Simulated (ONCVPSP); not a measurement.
## Transferability test, ONCV potential for boron

* Element: B (Z = 5)
* Generator: ONCVPSP 4.0.1
* Type: optimised norm-conserving Vanderbilt (ONCV)
* Functional: Wu-Cohen
* Relativity: scalar-relativistic
* Frozen core: [He]
* Valence charge: 3
* Reference configuration: 2s1.5 (charge +1.5)
* Partial waves: 2s: rc 1.50 bohr, ncon 4, nbas 9, qcut 4.9 1/bohr, 2 projectors, debl 3.4 Ha; p scattering state at 0.33 Ha: rc 1.25 bohr, ncon 4, nbas 7, qcut 6.4 1/bohr, 2 projectors, debl 2.4 Ha
* Local potential: polynomial inside 0.85 bohr (lpopt 3, dvloc0 1 Ha)
* Core correction: none

In the p channel the program set the typed energies aside and used 0.050, 2.450 Ha.

Energies are relative to the spin-unpolarised reference configuration 2s1.5; without spin polarisation the order of configurations can differ from experiment. Not all tests gave a result: 1 of 4 tests not solved or not reliable.

```
valence configuration  charge  ΔE all-electron (eV)  error AE − PS (meV)
              2s2 2p1       0               -19.307                  +37
                  2s2      +1               -11.160                 +3.4
                  2s1      +2                14.144                 +5.5
```

Levels in the configuration 2s1:

```
level  all-electron (eV)  pseudo (eV)
   2s            -31.324      -31.298
```

Time and hardware: the ONCVPSP run behind this needed 4.1 s (wall time) on one thread (processor not recorded).
